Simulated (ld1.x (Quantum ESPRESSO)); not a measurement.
## Pr: excitation energies, all-electron against PAW

Pr, PAW, made with ld1.x (Quantum ESPRESSO) 7.5 (PBE, scalar-relativistic). Core [Kr], reference 4d10 4f2.5 5s2 5p6 5d0.5 6s2 6p0. Waves: 5s (bound): rcut 1.90, rcutus 2.15 bohr; 6s (bound): rcut 1.90, rcutus 2.15 bohr; 5p (bound): rcut 2.30, rcutus 2.95 bohr; 6p (bound, empty): rcut 2.30, rcutus 2.95 bohr; 4d (bound): rcut 1.00, rcutus 1.10 bohr; 5d (bound): rcut 1.00, rcutus 1.10 bohr; 4f (bound): rcut 1.50, rcutus 1.80 bohr; 4f channel at 4.93 Ry: rcut 1.50, rcutus 1.80 bohr. Local part: all-electron potential smoothed inside 1.35 bohr (lloc = -1). Core correction: Bessel-smoothed model core, default radius (core density twice the valence density). Augmentation charge: BESSEL, radius 1.00 bohr.

Energies are relative to the spin-unpolarised reference configuration 4d10 4f2.5 5s2 5p6 5d0.5 6s2 6p0; without spin polarisation the order of configurations can differ from experiment. Not all tests gave a result: test run stopped at test 4 of 7 (negative rho).

Its overlap operator is not positive definite in a basis up to 400 Ry (lowest eigenvalue p -0.45), so the file is unfit for use: the generalised eigenproblem breaks down once the basis is large enough, and its test numbers describe a broken file.

```tsv
valence configuration	charge	ΔE all-electron (eV)	error AE − PS (meV)
4d10 4f3 5s2 5p6 5d0 6s2 6p0	0	-0.066	-250
4d10 4f3 5s2 5p6 5d0 6s1 6p0	+1	5.655	-281
4d10 4f3 5s2 5p6 5d0 6s0 6p0	+2	16.280	-277
```

Levels in the configuration 4d10 4f3 5s2 5p6 5d0 6s2 6p0:

```tsv
level	all-electron (eV)	pseudo (eV)
4d	-110.504	-109.486
4f	-1.250	-0.518
5s	-39.026	-38.847
5p	-21.472	-21.089
6s	-3.462	-3.505
```

Note: ghost state, extra bound levels that the all-electron valence spectrum of the same l lacks: s at -261.4 eV (p not tested). A true bound ghost makes a file unfit for plane-wave use.

The calculation behind this needed 2.4 s on one thread (processor not recorded).
